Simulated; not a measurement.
Calculation: the program with B3LYP-D3(BJ)/def2-SVP. All species are isolated molecules in the gas phase. One relaxed conformer stands for a flexible species; it need not be the lowest. B3LYP has the VWN-RPA correlation part, as in Gaussian.  In the def2 sets, heavy atoms carry core potentials.

Reference species: adamantane-like cage (HSn)3(allylSn)O6 (neutral, multiplicity 1).

LUMO: -2.05 eV
HOMO–LUMO gap: 5.03 eV
HOMO: -7.08 eV

After one change: the LUMO falls by 0.41 eV; the HOMO–LUMO gap rises by 0.57 eV; the HOMO falls by 0.98 eV.

Task: What was changed between the two runs? The new species is one of these.
(A) adamantane-like cage (HSn)3(benzylSn)O6
(B) adamantane-like cage (HSn)3(cyclopentylSn)O6
(C) adamantane-like cage (HSn)3(trifluoromethylSn)O6
(D) adamantane-like cage (HSn)3(tert-butylSn)O6

Result: C, adamantane-like cage (HSn)3(trifluoromethylSn)O6
